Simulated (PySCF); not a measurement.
The vertical singlet excitations below were computed for one of the candidates. Method: TDDFT CAM-B3LYP/def2-SVPD, vertical, gas phase, core orbitals frozen in the response in PySCF. Geometries: GFN2-xTB, one conformer each.

```tsv
state	λ (nm)	f
S1	249.6	0.0003
S2	216.9	0.049
S3	211.0	0.058
S4	206.5	0.0023
S5	197.2	0.030
S6	184.0	0.0016
S7	173.7	0.027
S8	169.7	0.0013
```

Orbital energies (eV): HOMO-3 -10.59, HOMO-2 -9.89, HOMO-1 -9.61, HOMO -8.66, LUMO -0.23, LUMO+1 0.77, LUMO+2 1.03.

Question: Which candidate is it? All have the formula C4H7NO2Si.
A. `O=CN[Si@H]1OCC=C1`
B. `N#CC1(O[SiH2]O)CC1`
C. `[H]/N=C1/CO[SiH2]OC1=C`
D. `O=C(O)C#CCN[SiH3]`
E. `C=C1C=N[Si@@H](OC)O1`

Answer: D. Its S1 lies at 4.97 eV; the nearest of the others has S1 at 4.57 eV. S1 is HOMO-1→LUMO (88%). Löwdin shares by element: HOMO nitrogen 55%, silicon 11%, carbon 9% or more, hydrogen 7% or more (atoms not listed hold the other 19%); LUMO carbon 59% or more, oxygen 20% or more (atoms not listed hold the other 21%). At the same level the other candidates give, for their lowest levels:
- `O=CN[Si@@H]1C=CCO1`: 218 nm (f 0.001); 183 nm (f 0.026); 180 nm (f 0.260); 172 nm (f 0.051); 170 nm (f 0.013); T1 4.42 eV; HOMO -9.06, LUMO 0.70 eV
- `C=C1C=N[Si@@H](OC)O1`: 290 nm (f 0.002); 232 nm (f 0.354); 180 nm (f 0.023); 175 nm (f 0.045); 172 nm (f 0.002); T1 3.29 eV; HOMO -8.49, LUMO -0.46 eV
- `[H]/N=C1/CO[SiH2]OC1=C`: 271 nm (f 0.004); 240 nm (f 0.155); 189 nm (f 0.018); 188 nm (f 0.016); 181 nm (f 0.026); T1 3.14 eV; HOMO -8.48, LUMO -0.48 eV
- `N#CC1(O[SiH2]O)CC1`: 182 nm (f 0.001); 166 nm (f 0.001); 161 nm (f 0.061); 159 nm (f 0.024); 156 nm (f 0.008); T1 6.21 eV; HOMO -9.47, LUMO 0.59 eV

Shape of the structure used: `[O:1]=[C:2]([OH:3])[C:4]#[C:5][CH2:6][NH:7][SiH3:8]`: C5–C6–N7–Si8 -148°, H–O3–C2–O1 0°.
Triplets come from the Tamm–Dancoff approximation.

Run times: 5 timed runs behind this (TDDFT CAM-B3LYP/def2-SVPD; inputs of 15 atoms) took 70 s to 1.8 min of wall time each (median 1.7 min), on one thread of Arm Neoverse N1 or Arm Neoverse V1. The hosts were shared with other jobs.
